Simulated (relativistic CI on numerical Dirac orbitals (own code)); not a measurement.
# Slater and spin-orbit integrals, Og²⁵⁺

These numbers are calculated, not measured: Dirac-Coulomb-Breit CI, KLI orbitals optimised for each configuration, model QED, unscaled Slater integrals (own radial code, finite nucleus).

Slater integrals F^k, G^k are unscaled and averaged over j, outside the closed core [Xe] 4f14 5d10 6p6; ζ comes from projecting the Hamiltonian with its Breit term on Σ l·s of the shell.

- 5f7 6s2: F^2(5f,5f) = 181780, F^4(5f,5f) = 123540, F^6(5f,5f) = 92982, ζ(5f) = 26074 cm⁻¹; <r>(5f) = 0.561, <r^2>(5f) = 0.3585 (bohr units).
- 5f9: F^2(5f,5f) = 180620, F^4(5f,5f) = 122710, F^6(5f,5f) = 92320, ζ(5f) = 25592 cm⁻¹; <r>(5f) = 0.5648, <r^2>(5f) = 0.3634 (bohr units).
- 5f8 6s: F^2(5f,5f) = 181200, F^4(5f,5f) = 123120, F^6(5f,5f) = 92651, ζ(5f) = 25832, G^3(5f,6s) = 69301 cm⁻¹; <r>(5f) = 0.5629, <r^2>(5f) = 0.361, <r>(6s) = 0.7404, <r^2>(6s) = 0.6083 (bohr units).

Averages of the first 6 configurations, taken without configuration mixing, which lowers the lowest level and can move excited configurations by several eV; other configurations of the list can lie among them:

```
Configuration  Parity  States  Average energy above the lowest level (eV)
      5f7 6s2     odd    3432                                        40.3
          5f9     odd    2002                                       115.8
       5f8 6s    even    6006                                        76.6
       5f8 7s    even    6006                                       404.4
  5f5 6s2 7s2     odd    2002                                       642.0
      5f7 7s2     odd    3432                                       703.8
```

Cost: the calculation behind this took 1.9 s of wall time on one thread (processor not recorded).
